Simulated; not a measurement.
`[F][Sn][Br]` + CH₃SH → `C[S][Sn][F]` + HBr at 400 K and 1 bar (ligand exchange at the Sn–Br bond).

Isolated molecules relaxed with PBE0-D4/def2-TZVP; ΔE leaves out vibrations. CCSD(T)/CBS adds triple-zeta CCSD(T) − MP2 to the extrapolated MP2 energy (def2 sets, frozen cores). This one scheme is used for every species. Elements past krypton have def2 core potentials. For Br, Sn outer-core shells are correlated without core-valence functions, which leaves a few kJ/mol of doubt a bond. Scalar relativity is left out up to krypton. Each species was taken in one conformer, which may not be the lowest.

| species | CCSD(T)/CBS energy (Eh) | H − E (kJ/mol) | S (J/(mol·K)) |
| --- | --- | --- | --- |
| `[F][Sn][Br]` | -2887.23951 | 24.7 | 327.4 |
| CH₃SH | -438.22835 | 138.7 | 269.4 |
| `C[S][Sn][F]` | -751.53065 | 134.7 | 370.2 |
| HBr | -2573.91920 | 27.6 | 207.2 |

H − E and S are ideal-gas, rigid-rotor, harmonic terms from PBE0-D4/def2-TZVP, for one conformer and one mirror image of each species. 1 Eh = 2625.50 kJ/mol, R = 8.31446 J/(mol·K).

**Question.** By hand: ΔE, ΔH, ΔS and ΔG.

**Answer.** ΔE = (-751.53065) + (-2573.91920) − (-2887.23951) − (-438.22835) = 0.01801 Eh = 47.3 kJ/mol. Δ(H − E) = 134.7 + 27.6 − 24.7 − 138.7 = -1.1, so ΔH = 46.2 kJ/mol. ΔS = 370.2 + 207.2 − 327.4 − 269.4 = -19.4 J/(mol·K). ΔG = 46.2 − 400 × (-19.4)/1000 = 54.0 kJ/mol.

**Question.** By hand: the equilibrium constant, and the temperature at which ΔG would vanish if ΔH and ΔS stayed fixed.

**Answer.** log₁₀ K = −ΔG/(RT ln 10) = -7.1. ΔH and −TΔS have one sign here, so there is no such temperature.

ΔH outweighs TΔS. A doubt of 5 kJ/mol in ΔE shifts log₁₀ K by 0.7 here. Other conformers and mirror images would add mixing entropy, several J/(mol·K) or more a flexible species. These are equilibria of isolated gas molecules and say nothing of rates. Largest T1 diagnostic: 0.016 (customary marks: 0.02 for closed shells, 0.045 for open ones).

Wall times of runs on species here (2 to 7 atoms): PBE0-D4/def2-TZVP relaxation (4 runs), 2.5 to 37 s each; PBE0-D4/def2-TZVP vibrational analysis (4 runs), 3.5 s to 2.3 min each. They ran on 2 to 4 threads of AMD EPYC 7R13 or Intel Xeon 6975P-C (where recorded). Some hosts were shared, so the times are rough. The program was a development build.
